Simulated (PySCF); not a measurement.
Cl$_{3}$Sc, charge -1, doublet, geometry from GFN2-xTB (such geometries of metal compounds can be far from the true shape) (the multiplicity is a formal guess) (a gas-phase anion, which may not be bound at this level).

PySCF was given this input:
```python
from pyscf import gto, scf, mcscf, mrpt
import numpy

mol = gto.M(
    atom='''
Sc   -0.000000   -0.000000   -0.000000
Cl    2.171581   -0.391505   -0.624244
Cl   -0.823194   -0.926461    1.929441
Cl   -1.348387    1.317966   -1.305197
''',
    basis='6-31g',
    charge=-1,
    spin=1,
    verbose=4,
)

mf = scf.ROHF(mol)
mf.kernel()
mc = mcscf.CASCI(mf, 6, 5)
mc.fix_spin_(ss=0.75)
mc.kernel()
occ = numpy.linalg.eigvalsh(mc.fcisolver.make_rdm1(mc.ci, mc.ncas, mc.nelecas))[::-1]
ss = mc.fcisolver.spin_square(mc.ci, mc.ncas, mc.nelecas)[0]
print('natural occupations', occ.round(4), ' <S^2>', round(ss, 4))
e2 = mrpt.NEVPT(mc).kernel()
print('E(NEVPT2) = %.10f' % (mc.e_tot + e2))
```

**Question.** What does this run give for the NEVPT2 correction, SCF-reference Mulliken (on the basis functions themselves) charges in atom order, number of basis functions?

**Answer.** 
```yaml
NEVPT2 correction: -0.2998 Eh
SCF-reference Mulliken (on the basis functions themselves) charges in atom order: Sc1 0.78, Cl2 -0.59, Cl3 -0.59, Cl4 -0.59
number_of_basis_functions: 66
```

A gas-phase anion may not be bound at this level; its values then depend on the basis.

These values belong to the state on which the SCF converged, which isn't shown to be the lowest.
